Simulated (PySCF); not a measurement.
Field gradients from PBE0/pcSseg-1 densities (PySCF, non-relativistic) at GFN2-xTB geometries, isolated species, one conformer each; χzz is the principal value of largest magnitude, with Q(14N) = 0.02044 b, Q(35Cl) = −0.0817 b. GFN2-xTB bond lengths can be off by several hundredths of an ångström, more for odd bonds, and the gradients follow them. A larger basis could move these couplings by a tenth or more.

Question: Rank these 14N sites by the size of the quadrupole coupling, smallest first.
A. N4 (pyridine-type nitrogen) in `[N:1]#[C:2][c:3]1[n:4][cH:5][c:6]([Cl:7])[o:8]1`
B. The silicon-bound nitrogen of `CN([SiH2]P)C1CCC1`
C. The nitrile nitrogen of `C#C[C@@H]1C[C@H](C#N)/C1=C/CF`
D. The pyrrole-type nitrogen of `Fc1cc2sccc2[nH]1`

Answer: D (4.062 MHz), C (4.642 MHz), A (4.961 MHz), B (5.536 MHz).

Question: Rank these 35Cl sites by the size of the quadrupole coupling, smallest first.
A. The chlorine bonded to C of `C#Cc1ccsc1C(=O)Cl`
B. The aryl chlorine of `N#Cc1ncc(Cl)o1`
C. The alkyl chlorine of `C[C@]12C=C[C@@]1(Cl)C=C2`

Answer: A (61.99 MHz), C (74.12 MHz), B (81.48 MHz).

All sites together:

```
nucleus                                                                            site  Vzz (au)     η  χzz (MHz)
    14N  N4 (pyridine-type nitrogen) in [N:1]#[C:2][c:3]1[n:4][cH:5][c:6]([Cl:7])[o:8]1    -1.033  0.26     -4.961
    14N                                 the silicon-bound nitrogen of CN([SiH2]P)C1CCC1    -1.153  0.27     -5.536
    14N                           the nitrile nitrogen of C#C[C@@H]1C[C@H](C#N)/C1=C/CF    -0.966  0.03     -4.642
    14N                                   the pyrrole-type nitrogen of Fc1cc2sccc2[nH]1    -0.846  0.04     -4.062
   35Cl                                   the chlorine bonded to C of C#Cc1ccsc1C(=O)Cl     3.229  0.19     -61.99
   35Cl                                             the aryl chlorine of N#Cc1ncc(Cl)o1     4.245  0.06     -81.48
   35Cl                                  the alkyl chlorine of C[C@]12C=C[C@@]1(Cl)C=C2     3.861  0.06     -74.12
```

Cost: 6 timed runs behind this (PBE0/pcSseg-1 NMR shielding; inputs of 9 to 22 atoms) took 23 to 55 s of wall time each (median 40 s), on one thread of various Arm Neoverse processors (where recorded). Some hosts were shared with other jobs.
